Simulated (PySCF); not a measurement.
All values below come from PBE0-D3(BJ)/def2-TZVP (PySCF).

```python
import json, numpy as np
from pyscf import gto, dft
from fastk import lowrank_exchange
atoms = """
C      2.027769     0.036602    -0.195567
C      0.757683     0.015528    -0.025103
C     -0.549250    -0.006036     0.151166
H     -1.150869     0.896355     0.062532
H     -1.076403    -0.926998     0.392074
"""
def scf(charge, spin, dm0=None):
    mol = gto.M(atom=atoms, basis='def2-tzvp', ecp={}, charge=charge, spin=spin, verbose=4, max_memory=1680)
    mf = dft.KS(mol, xc='pbe0').density_fit(auxbasis="def2-universal-jkfit")
    mf.disp = 'd3bj'
    mf.grids.level = 3
    mf.conv_tol = 1e-8
    mf.max_cycle = 60
    mf.kernel(dm0)
    if not mf.converged:
        mf = mf.newton().run(mf.mo_coeff, mf.mo_occ).undo_soscf()
    return mf
mf = scf(0, 0)
lowrank_exchange(mf)  # same exchange matrices as the stock routine, built faster for response steps
e, occ = np.ravel(mf.mo_energy), np.ravel(mf.mo_occ)
ev = 27.211386245988
occupied, empty = np.sort(e[occ > 0]) * ev, np.sort(e[occ == 0]) * ev
print("highest occupied levels (eV):", np.round(occupied[-6:], 3))
print("lowest empty levels (eV):", np.round(empty[:6], 3))
res = dict(converged=bool(mf.converged), energy=mf.e_tot, dispersion=float(mf.get_dispersion()) if mf.do_disp() else 0.0, nlc=bool(mf.do_nlc()), nao=mf.mol.nao, cycles=mf.cycles,
           occupied=occupied[-8:].tolist(), empty=empty[:8].tolist(), dipole=mf.dip_moment().tolist(), s2=float(mf.spin_square()[0]),
           mulliken=mf.mulliken_pop(verbose=3)[1].tolist(), meta_lowdin=mf.mulliken_meta(verbose=3)[1].tolist())
mf.grids = dft.gen_grid.Grids(mf.mol).set(level=1).build()  # coarser grid for the response steps
res["stable_to_uks"] = bool(mf.stability(internal=False, external=True, return_status=True)[3])
json.dump(res, open("result.json", "w"))
```

Output (fastk is a local helper that only speeds up exchange builds; the second block of atomic charges is the meta-Löwdin one):

```
nuclear repulsion = 47.6949333658539
number of shells = 41
number of NR pGTOs = 154
number of NR cGTOs = 105
basis = def2-tzvp
ecp = {}

******** <class 'pyscf.df.df_jk.DFRKS'> ********
method = DFRKS
initial guess = minao
damping factor = 0
level_shift factor = 0
DIIS = <class 'pyscf.scf.diis.CDIIS'>
diis_start_cycle = 1
diis_space = 8
diis_damp = 0
SCF conv_tol = 1e-08
SCF conv_tol_grad = None
SCF max_cycles = 60
direct_scf = False
XC library pyscf.dft.libxc version 7.1.2
    S. Lehtola, C. Steigemann, M. J. T. Oliveira, and M. A. L. Marques,  SoftwareX 7, 1–5 (2018)
XC functionals = pbe0
    C. Adamo and V. Barone,  J. Chem. Phys. 110, 6158 (1999)
    M. Ernzerhof and G. E. Scuseria,  J. Chem. Phys. 110, 5029 (1999)
radial grids:
    Treutler-Ahlrichs [JCP 102, 346 (1995); DOI:10.1063/1.469408] (M4) radial grids

becke partition: Becke, JCP 88, 2547 (1988); DOI:10.1063/1.454033
grids dens level: 3
symmetrized grids: False
small_rho_cutoff = 0
Initial guess from minao.
tot grids = 61976
******** <class 'pyscf.df.df.DF'> ********
auxbasis = def2-universal-jkfit
Calc dispersion correction with DFTD3.
Parameters: xc=pbe0, version=d3bj, atm=False
init E= -115.466030198982
  HOMO = -0.292207690959632  LUMO = -0.193125816259609  gap/eV = 2.69616
cycle= 1 E= -115.19431452162  delta_E= 0.272  |g|= 0.287  |ddm|= 1.87
  HOMO = -0.225270766817192  LUMO = -0.125843403977537  gap/eV = 2.70556
cycle= 2 E= -115.118768402114  delta_E= 0.0755  |g|= 0.582  |ddm|= 1.07
  HOMO = -0.28310314443997  LUMO = -0.14196809672606  gap/eV = 3.84048
cycle= 3 E= -115.222285107238  delta_E= -0.104  |g|= 0.0656  |ddm|= 0.511
  HOMO = -0.294376143446134  LUMO = -0.15016764817911  gap/eV = 3.92411
cycle= 4 E= -115.222828699069  delta_E= -0.000544  |g|= 0.0458  |ddm|= 0.07
  HOMO = -0.293110200701666  LUMO = -0.148929639974845  gap/eV = 3.92335
cycle= 5 E= -115.223357505798  delta_E= -0.000529  |g|= 0.0129  |ddm|= 0.0402
  HOMO = -0.291957042742149  LUMO = -0.147153340979717  gap/eV = 3.94031
cycle= 6 E= -115.223401243915  delta_E= -4.37e-05  |g|= 0.00114  |ddm|= 0.0172
  HOMO = -0.292177846168758  LUMO = -0.14726085451267  gap/eV = 3.94339
cycle= 7 E= -115.223401667443  delta_E= -4.24e-07  |g|= 0.00046  |ddm|= 0.00187
  HOMO = -0.292206513742948  LUMO = -0.14724934739094  gap/eV = 3.94449
cycle= 8 E= -115.223401734718  delta_E= -6.73e-08  |g|= 3.46e-05  |ddm|= 0.000446
  HOMO = -0.292211492327852  LUMO = -0.147251525559092  gap/eV = 3.94456
cycle= 9 E= -115.223401735081  delta_E= -3.63e-10  |g|= 4.18e-06  |ddm|= 5.7e-05
  HOMO = -0.292211717560623  LUMO = -0.147251084006136  gap/eV = 3.94458
Extra cycle  E= -115.22340173508  delta_E= 1.48e-12  |g|= 4.69e-06  |ddm|= 7.93e-06
converged SCF energy = -115.22340173508
highest occupied levels (eV): [-19.982 -15.084 -13.919  -9.928  -8.265  -7.951]
lowest empty levels (eV): [-4.007  0.534  1.349  2.252  3.17   3.792]
Calc dispersion correction with DFTD3.
Parameters: xc=pbe0, version=d3bj, atm=False
Dipole moment(X, Y, Z, Debye): -4.33473, -0.07176,  0.58304
 ** Mulliken atomic charges  **
charge of    0C =     -0.25154
charge of    1C =      0.04096
charge of    2C =     -0.14002
charge of    3H =      0.17530
charge of    4H =      0.17529
 ** Mulliken atomic charges  **
charge of    0C =     -0.12000
charge of    1C =     -0.10787
charge of    2C =     -0.09490
charge of    3H =      0.16138
charge of    4H =      0.16138
tot grids = 20488
rhf_real2complex: lowest eigs of H = [0.06064564 0.07301215 0.15390356]
<class 'pyscf.df.df_jk.DFRKS'> wavefunction is stable in the real -> complex stability analysis
rhf_external: lowest eigs of H = [0.00629907 0.03041872 0.04296928]
<class 'pyscf.df.df_jk.DFRKS'> wavefunction is stable in the RHF/RKS -> UHF/UKS stability analysis
```

Cost: roughly 10 core-seconds.
